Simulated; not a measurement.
`[CH3][Zn][CH2][AlH2]` + PH₃ → `[CH3][Zn][PH2]` + `[CH3][AlH2]`  (ligand exchange at a Zn–C bond)

Computed with an electronic-structure code on PBE0-D4/def2-TZVP structures; ΔE is electronic, products minus reactants. CBS: MP2 limit from def2 TZ/QZ plus the TZ coupled-cluster correction, frozen cores. This one scheme is used for every species. Functionals use def2-TZVPP. Scalar relativity is left out up to krypton. One conformer a species, not always the lowest.

`[CH3][Zn][CH2][AlH2]`:

```xyz
11

C     1.471   -2.019    0.497
Zn    0.385   -0.594   -0.250
C    -0.702    0.828   -1.017
Al   -1.384    2.035    0.312
H     2.495   -1.970    0.118
H     1.064   -2.999    0.236
H     1.511   -1.951    1.587
H    -1.502    0.311   -1.560
H    -0.044    1.329   -1.738
H    -2.765    1.733    1.044
H    -0.529    3.298    0.771
```

PH₃:

Cartesian coordinates in Å:
```
P 0.245 -0.215 -0.480
H 0.939 0.619 0.436
H -0.288 -1.034 0.550
H -0.895 0.630 -0.505
```

`[CH3][Zn][PH2]`:

```xyz
8

C     1.046   -1.363   -0.008
Zn   -0.012    0.257    0.204
P    -1.219    2.177    0.502
H     1.919   -1.175   -0.637
H     0.454   -2.154   -0.476
H     1.397   -1.728    0.961
H    -2.452    1.484    0.334
H    -1.132    2.503   -0.881
```

`[CH3][AlH2]`:

```xyz
7

C    -0.286   -0.120    0.840
Al    0.315    0.165   -0.994
H    -1.336   -0.418    0.896
H     0.297   -0.930    1.295
H    -0.140    0.762    1.470
H    -0.358   -0.625   -2.199
H     1.508    1.168   -1.308
```

CCSD(T)/CBS gives -0.44 eV.

**Question.** Another level gave -0.49 eV. Which?
A. MP2/def2-TZVPP
B. HF/def2-TZVPP
C. CCSD/def2-TZVPP
D. PBE/def2-TZVPP

**Answer.** D. PBE -0.49, CCSD/def2-TZVPP -0.41, MP2/def2-TZVPP -0.36, HF/def2-TZVPP -0.54 eV.

Largest T1 diagnostic among the species: 0.014.

At CCSD(T), def2-SVP lies +0.13 eV from the extrapolated value and def2-TZVPP +0.06 eV. In def2-TZVPP, CCSD(T) changes the Hartree–Fock value by +0.16 eV (the triples alone add +0.02 eV) and MP2 changes it by +0.18 eV. Leaving LDA and LC-ωPBE aside and taking each functional with its dispersion term where it has one, the values, not all of them listed here, spread over 0.05 eV, from HSE06-D4 to B2PLYP. LDA lies +0.06 eV from PBE without D4.

CCSD(T)/CBS has its own doubt, a few kJ/mol, so smaller differences from it don't rank the levels.

Wall times of runs on species here (4 to 11 atoms): CCSD(T)/def2-SVP single point (2 runs), 0.2 to 0.55 s each on 2 threads; HSE06-D4/def2-TZVPP single point, 1.6 s on 2 threads; PBE0-D4/def2-TZVPP single point (4 runs), 0.65 to 6 s each on 2 threads; LC-wPBE/def2-TZVPP single point (2 runs), 3.5 to 4.3 s each on 2 threads; PBE0-D4/def2-TZVP relaxation (4 runs), 2.5 to 33 s each on 2 threads, plus one NVIDIA H100 GPU for one of the runs; PBE0-D4/def2-TZVP vibrational analysis (4 runs), 8.5 s to 2.2 min each on 2 threads, plus one NVIDIA H100 GPU for one of the runs. They ran on AMD EPYC 7R13 or Arm Neoverse V1 (where recorded). Some hosts and some GPUs were shared, and the program was a development build.
